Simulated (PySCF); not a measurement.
## Substituent chemical shifts

Parent skeleton `[CH2:1]=[CH:2][SiH:3]([OH:4])[SiH2:5][NH:6][CH3:7]`; one hydrogen on atom 2 is replaced by X. Hydrogens on one atom are averaged.

PySCF calculation with shieldings: GIAO PBE0/pcSseg-1 and geometry: GFN2-xTB; rapidly exchanging positions averaged, no solvent, no relativistic terms, a single conformation.

Referencing at the same level of theory: ¹³C (186.93 ppm), ²⁹Si (349.16 ppm), ¹H (31.72 ppm) against TMS; H2O for ¹⁷O (336.08 ppm); NH3 for ¹⁵N (267.73 ppm).

Known members:
| X | C1 | C2 | Si3 | O4 | Si5 | N6 | C7 | H(C1) | H(Si3) |
| --- | --- | --- | --- | --- | --- | --- | --- | --- | --- |
| CONH2 | 135.8 | 158.9 | -13.8 | 29.2 | -59.8 | 2.4 | 35.2 | 6.30 | 5.06 |
| CHO | 156.6 | 155.9 | -13.1 | 14.2 | -55.0 | 4.4 | 35.3 | 6.82 | 6.19 |
| CH2CN | 135.7 | 151.8 | -16.7 | 8.6 | -56.5 | 5.3 | 35.1 | 5.97 | 5.60 |
| vinyl | 130.3 | 160.9 | -12.2 | 16.8 | -54.8 | 3.2 | 35.5 | 5.89 | 5.40 |

Four more derivatives gave (δ, ppm):
```json
{"compound": "1", "C1": "132.6", "C2": "154.5", "Si3": "-13.6", "O4": "14.7", "Si5": "-56.3", "N6": "2.1", "C7": "35.3", "H(C1)": "5.86", "H(Si3)": "5.33"}
{"compound": "2", "C1": "105.7", "C2": "173.9", "Si3": "-16.9", "O4": "16.0", "Si5": "-56.2", "N6": "-0.5", "C7": "34.9", "H(C1)": "4.94", "H(Si3)": "5.12"}
{"compound": "3", "C1": "124.9", "C2": "162.5", "Si3": "-22.6", "O4": "8.4", "Si5": "-54.2", "N6": "12.4", "C7": "35.2", "H(C1)": "5.72", "H(Si3)": "5.50"}
{"compound": "4", "C1": "96.5", "C2": "173.0", "Si3": "-18.2", "O4": "4.9", "Si5": "-48.5", "N6": "5.5", "C7": "35.4", "H(C1)": "4.55", "H(Si3)": "5.84"}
```

Q: Their substituents are CH2OH, CH3, OCH3, OSiH3. Which is which?

A: 1: X = CH3 (C=C(C)[Si@@H](O)[SiH2]NC); 2: X = OSiH3 (C=C(O[SiH3])[Si@@H](O)[SiH2]NC); 3: X = CH2OH (C=C(CO)[Si@@H](O)[SiH2]NC); 4: X = OCH3 (C=C(OC)[Si@H](O)[SiH2]NC).

Experimental scales use liquid or dissolved standards, which lie at an offset from isolated H2O (liquid H2O: subtract about 36 ppm) and NH3 (liquid NH3: subtract about 20 ppm).

Cost: 8 timed runs behind this (PBE0/pcSseg-1 NMR shielding; inputs of 20 to 22 atoms) needed 54 s to 2.9 min of wall time each (median 1.7 min), on one thread of various Arm Neoverse and Intel Xeon processors. The hosts were shared with other jobs.
